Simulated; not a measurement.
Level of theory: the program with frozen-core CCSDT(Q)/cc-pVDZ // PBE0-D3(BJ)/def2-TZVP.

Input:
```yaml
crystal:
  periodic: [false, false, false]
  atoms:
    - { symbol: N, position_ang: [-0.682522, 0.130809, 0.28315] }
    - { symbol: S, position_ang: [0.709487, 0.628679, -0.260555] }
    - { symbol: H, position_ang: [-1.475317, -0.31675, -0.195302] }
    - { symbol: H, position_ang: [1.448353, -0.442739, 0.172707] }
basis:
  gaussian: { orbitals: cc-pVDZ }
correlation:
  method: ccsdt_q
total_charge: 1
magnetization:
  spin_polarized: true
  initial_magnetization: 2
```

Output:

```
Functional definition: HF
801 factors; integrals over basis functions are off by at most 1.6e-7 eV
mean field evaluation 1: about -12315.9945 eV, gradient 2.6e1 eV
mean field evaluation 2: about -12316.0709 eV, gradient 2.6e1 eV
mean field evaluation 4: about -12320.0829 eV, gradient 3.7e0 eV
mean field evaluation 8: about -12320.4066 eV, gradient 3.1e-1 eV
mean field evaluation 16: about -12315.9920 eV, gradient 2.7e1 eV
mean field evaluation 32: about -12317.7921 eV, gradient 2.5e0 eV
mean field evaluation 64: about -12318.0138 eV, gradient 3.2e0 eV
mean field -12320.41039141 eV, -452.7667308102 hartree, gradient 3.1e-6 eV, S^2 2.039470; 2 other end points of the search recorded, 0 dependent functions left out
determinant -12320.41039141 eV, -452.7667308102 hartree, with singles and doubles -12328.15566077 eV, -453.0513642094 hartree
determinant -12317.95243555 eV, -452.6764025985 hartree, with singles and doubles -12325.25207964 eV, -452.9446595709 hartree
6 core orbitals not correlated
reference -12320.41039141 eV, -452.7667308102 hartree; 7, 5 occupied and 29, 31 virtual orbitals, 801 factors
second order -6.83857874 eV of doubles, -0.00000000 eV of singles
cycle   1  -7.38583268 eV  change   -5.5e-1 eV  update   8.4e-2
cycle   2  -7.80459690 eV  change   -4.2e-1 eV  update   3.7e-2
cycle   3  -8.01358827 eV  change   -2.1e-1 eV  update   2.5e-2
cycle   4  -7.99707807 eV  change    1.7e-2 eV  update   1.1e-2
cycle   5  -8.00495233 eV  change   -7.9e-3 eV  update   6.9e-3
cycle   6  -8.01221403 eV  change   -7.3e-3 eV  update   3.0e-3
cycle   7  -8.01217307 eV  change    4.1e-5 eV  update   1.4e-3
cycle   8  -8.01224975 eV  change   -7.7e-5 eV  update   7.7e-4
cycle   9  -8.01258359 eV  change   -3.3e-4 eV  update   3.7e-4
cycle  10  -8.01225657 eV  change    3.3e-4 eV  update   2.2e-4
cycle  11  -8.01256965 eV  change   -3.1e-4 eV  update   1.2e-4
cycle  12  -8.01256871 eV  change    9.5e-7 eV  update   5.9e-5
cycle  13  -8.01255882 eV  change    9.9e-6 eV  update   3.1e-5
cycle  14  -8.01254385 eV  change    1.5e-5 eV  update   1.7e-5
cycle  15  -8.01253844 eV  change    5.4e-6 eV  update   8.3e-6
cycle  16  -8.01254108 eV  change   -2.6e-6 eV  update   3.8e-6
cycle  17  -8.01254272 eV  change   -1.6e-6 eV  update   1.8e-6
cycle  18  -8.01254095 eV  change    1.8e-6 eV  update   8.2e-7
cycle  19  -8.01253965 eV  change    1.3e-6 eV  update   4.0e-7
perturbative correction -0.02077312 eV, -0.0007633981 hartree
Total energy: -12328.44370418 eV, -453.0619496093 hartree
```
